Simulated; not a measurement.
Geometry optimisation, RKS r2SCAN/def2-SVP.

input.yaml

```yaml
crystal:
  periodic: [false, false, false]
  atoms:
    - { symbol: B, position_ang: [0.1791, 0.5679, 1.5113] }
    - { symbol: "N", position_ang: [-0.3262, -0.3093, 0.3625] }
    - { symbol: C, position_ang: [0.4368, -1.5391, 0.3639] }
    - { symbol: Si, position_ang: [0.0149, 0.5744, -1.1952] }
    - { symbol: S, position_ang: [-1.4099, 2.2187, -1.3554] }
    - { symbol: H, position_ang: [1.2531, 0.9959, 1.5689] }
    - { symbol: H, position_ang: [-0.6166, 0.9493, 2.3301] }
    - { symbol: H, position_ang: [1.50976, -1.35206, 0.18666] }
    - { symbol: H, position_ang: [0.34705, -2.0673, 1.26746] }
    - { symbol: H, position_ang: [0.14066, -2.21905, -0.50902] }
    - { symbol: H, position_ang: [-0.3236, -0.352, -2.2927] }
    - { symbol: H, position_ang: [1.3483, 1.0528, -1.2571] }
    - { symbol: H, position_ang: [-2.5834, 1.4133, -1.2278] }
basis:
  gaussian: { orbitals: def2-SVP }
hamiltonian:
  xc: r2scan
relax:
  f_tol: 0.015
  max_steps: 40
output:
  orbitals: {}
```

Launched with:

```bash
$ dft run input.yaml --threads 2 --pin off --max-ram 3072MiB --backend cpu --events-out ev --progress --plain --runs-dir out
```

Task: Where does it end, and by what steps?

Result: The run ended unconverged. The force dipped under the threshold on the way, but the program's further checks kept it going. After 39 steps the energy has fallen by 1.806 eV; H6 moved furthest, 2.02 Å.

```tsv
step	energy less start (eV)	largest force component (eV/Å)	accepted
0	0.0000	2.911	yes
2	-0.6326	0.971	yes
4	-0.9958	0.605	yes
6	-1.3522	0.637	yes
8	-1.6199	0.332	yes
10	-1.7551	0.168	yes
12	-1.7822	0.204	yes
14	-1.7914	0.075	yes
16	-1.7954	0.118	yes
18	-1.7982	0.100	yes
20	-1.8003	0.070	yes
22	-1.8017	0.055	yes
24	-1.8028	0.086	yes
26	-1.8042	0.079	yes
28	-1.8049	0.020	yes
30	-1.8053	0.027	yes
32	-1.8056	0.020	yes
34	-1.8057	0.033	yes
36	-1.8060	0.022	yes
38	-1.8062	0.026	yes
39	-1.8062	0.033	yes
```

```xyz
13
Properties=species:S:1:pos:R:3
B -0.340 0.341 1.526
N 0.167 -0.179 0.324
C 1.034 -1.363 0.301
Si -0.252 0.439 -1.287
S -0.928 2.466 -1.337
H -0.035 -0.189 2.571
H -1.077 1.300 1.502
H 2.022 -1.128 -0.133
H 1.181 -1.735 1.324
H 0.589 -2.177 -0.300
H -1.266 -0.478 -1.891
H 0.986 0.427 -2.117
H -2.110 2.209 -0.731
```

The run took 5.5 min on 2 threads of Arm Neoverse N1, with other jobs on the host, peak memory 0.2 GiB.
